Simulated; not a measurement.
Values are calculated unless marked as measured or tabulated.
Se+, configuration [Ar] 3d10 4s2 4p3. Level of theory: scalar-relativistic Kohn-Sham, r2SCAN, spin-unpolarised, spherical densities, finite nucleus; meta-GGA in the generalised Kohn-Sham scheme; Fermi nuclear charge, rms radius 4.14 fm (a radial shooting solver on a logarithmic mesh with Libxc functionals).

Local quantities along the radius. ELF = 1/(1 + alpha^2) is the electron localisation function; alpha = (tau - tau_W)/tau_unif compares the Pauli kinetic energy density with that of the uniform gas; r v_xc is r times the local exchange-correlation potential (hartree bohr, multiplicative part alone); -r V(r) is the screened charge that the Kohn-Sham potential presents (atomic units); 4 pi r^2 rho is in e/bohr. tau is taken from the large components.

| r (bohr) | ELF | alpha | r v_xc | -r V(r) | 4 pi r^2 rho |
|---|---|---|---|---|---|
| 0.002196 | 1.000 | 0.01921 | -0.1122 | 33.73 | 1.690 |
| 0.002882 | 1.000 | 0.01990 | -0.1336 | 33.64 | 2.731 |
| 0.003783 | 1.000 | 0.02120 | -0.1609 | 33.51 | 4.351 |
| 0.004926 | 0.999 | 0.02327 | -0.1940 | 33.35 | 6.714 |
| 0.006466 | 0.999 | 0.02664 | -0.2360 | 33.14 | 10.24 |
| 0.008487 | 0.999 | 0.03209 | -0.2865 | 32.86 | 15.13 |
| 0.01105 | 0.998 | 0.04082 | -0.3438 | 32.51 | 21.20 |
| 0.01451 | 0.997 | 0.05663 | -0.4106 | 32.04 | 28.45 |
| 0.01889 | 0.993 | 0.08570 | -0.4812 | 31.47 | 35.38 |
| 0.02479 | 0.978 | 0.1484 | -0.5589 | 30.74 | 40.61 |
| 0.03254 | 0.920 | 0.2942 | -0.6401 | 29.84 | 41.99 |
| 0.04237 | 0.717 | 0.6279 | -0.6512 | 28.72 | 39.30 |
| 0.05562 | 0.388 | 1.255 | -0.5502 | 27.24 | 35.18 |
| 0.07242 | 0.298 | 1.533 | -0.6907 | 25.78 | 34.92 |
| 0.09506 | 0.499 | 1.002 | -0.8287 | 23.98 | 41.25 |
| 0.1248 | 0.745 | 0.5855 | -0.9999 | 21.95 | 48.82 |
| 0.1625 | 0.783 | 0.5270 | -1.063 | 19.71 | 47.45 |
| 0.2133 | 0.533 | 0.9368 | -0.9546 | 17.12 | 35.66 |
| 0.2799 | 0.240 | 1.780 | -0.9437 | 14.50 | 26.49 |
| 0.3645 | 0.450 | 1.105 | -1.149 | 12.02 | 29.02 |
| 0.4784 | 0.743 | 0.5881 | -1.379 | 9.524 | 33.06 |
| 0.623 | 0.760 | 0.5614 | -1.359 | 7.289 | 26.62 |
| 0.8177 | 0.542 | 0.9187 | -1.133 | 5.428 | 14.30 |
| 1.073 | 0.212 | 1.927 | -0.8601 | 4.014 | 6.390 |
| 1.398 | 0.302 | 1.522 | -0.9586 | 3.256 | 4.060 |
| 1.835 | 0.698 | 0.6573 | -0.9925 | 2.619 | 3.119 |
| 2.408 | 0.732 | 0.6044 | -0.9410 | 2.163 | 1.777 |
| 3.135 | 0.480 | 1.041 | -0.6431 | 1.698 | 0.6485 |
| 4.116 | 0.109 | 2.858 | -0.1185 | 1.126 | 0.1287 |
| 5.359 | 0.008 | 11.23 | -0.1663 | 1.167 | 0.01372 |
| 7.034 | 0.000 | 76.39 | -0.05911 | 1.059 | 0.0005824 |

On this mesh the ELF has minima near r = 0.072, 0.28, 1.2 bohr, which separate the shells, and maxima near 0.14 (0.79), 0.55 (0.78), 2.1 (0.76).

Cost: the calculation behind this needed 0.13 s on one thread (processor not recorded).
